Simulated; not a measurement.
Reactions of C$_{2}$H$_{9}$FSi$_{2}$ (`C[SiH2][SiH](C)F`).

Program: an electronic-structure code. Geometries: PBE0-D4/def2-TZVP. ΔE: electronic, gas phase. CCSD(T)/CBS adds triple-zeta CCSD(T) − MP2 to the extrapolated MP2 energy (def2 sets, frozen cores). This one scheme is used for every species. Each species was taken in one conformer, which may not be the lowest.

Task: Order these by ΔE at CCSD(T)/CBS, lowest first. (Best estimate.)
A. `C[SiH2][SiH](C)F` → `CC[SiH2][SiH2]F`
B. `C[SiH2][SiH](C)F` → `CC[SiH](F)[SiH3]`
C. `C[SiH2][SiH](C)F` → `C[SiH3]` + `C[Si]F`
D. `C[SiH2][SiH](C)F` + `C=N` → `C[SiH](F)C=N` + `C[SiH3]`
E. `C[SiH2][SiH](C)F` + `C[S][AlH2]` → `C[SiH2]C[S][AlH2]` + `C[SiH2]F`
F. `C[SiH2][SiH](C)F` + `ClCC(Cl)CCl` → `C[SiH](F)[SiH2]Cl` + `CCC(Cl)CCl`
G. `C[SiH2][SiH](C)F` + NH₃ → `C[SiH](F)[SiH2]N` + CH₄
H. `C[SiH2][SiH](C)F` + `[CH3][AlH][Cl]` → `C[SiH2][Al]([CH3])[Cl]` + `C[SiH2]F`

Result: F (-29.8 kcal/mol), G (-10.4 kcal/mol), H (-2.9 kcal/mol), D (-1.0 kcal/mol), E (+4.7 kcal/mol), B (+11.9 kcal/mol), A (+14.3 kcal/mol), C (+44.3 kcal/mol).

Largest T1 diagnostic: 0.014, for `C[Si]F`.

Wall times of runs on species here: PBE0-D4/def2-TZVP vibrational analysis (13 runs), 1.7 s to 4.4 min each. They ran on 2 to 4 threads of various AMD EPYC, Arm Neoverse and Intel Xeon processors (where recorded), plus one NVIDIA H100 GPU for one of the runs. Some shared hosts and GPUs; development build.
